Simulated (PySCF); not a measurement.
## Levels of Ra⁷⁵⁺ from EOM-EA-GCCSD

Reference: closed-shell Ra⁷⁶⁺, [Ne] 3s2; one electron is added. Calculated with PySCF 2.14, two-component X2C-1e with screened spin-orbit coupling, an even-tempered Gaussian basis (17 s from 10 bohr⁻², ratio 2.6; 14 p from 14 bohr⁻², ratio 2.6; 6 d from 14 bohr⁻², ratio 2.8; 4 f from 190 bohr⁻², ratio 2.8); frozen 1s2; the 46 highest virtual spinors dropped; of the others 56 kept and the rest restored at second order. No Breit or QED terms. Binding energies in eV.

```tsv
level	Koopmans	second order	EOM-CCSD
3p1/2	10374.4	10375.6	10374.8
3p3/2	9519.7	9522.4	9522.6
3d3/2	9239.0	9252.8	9223.0
3d5/2	9056.8	near a pole	9056.7
```

Electric-dipole lines between these computed levels:

```json
{"lower": "3p1/2", "upper": "3d3/2", "ΔE (eV)": "1151.8", "vacuum wavelength (nm)": "1.076"}
{"lower": "3p3/2", "upper": "3d3/2", "ΔE (eV)": "299.66", "vacuum wavelength (nm)": "4.137"}
{"lower": "3p3/2", "upper": "3d5/2", "ΔE (eV)": "465.92", "vacuum wavelength (nm)": "2.661"}
```

In EOM-CCSD the overlap with the one-orbital guess is low for 3d3/2 (weight 0.71). That can mean mixing with two-particle, one-hole states, where second order and EOM-CCSD lose accuracy, or only a rotation among the degenerate components of the shell; the terms of those configurations are not listed.

For comparison, the ionisation energy of Ra⁷⁵⁺ is 10360 ± 100 eV (theoretical estimate listed by NIST; NIST Atomic Spectra Database, ionization energies).

Only part of the computed levels is shown.
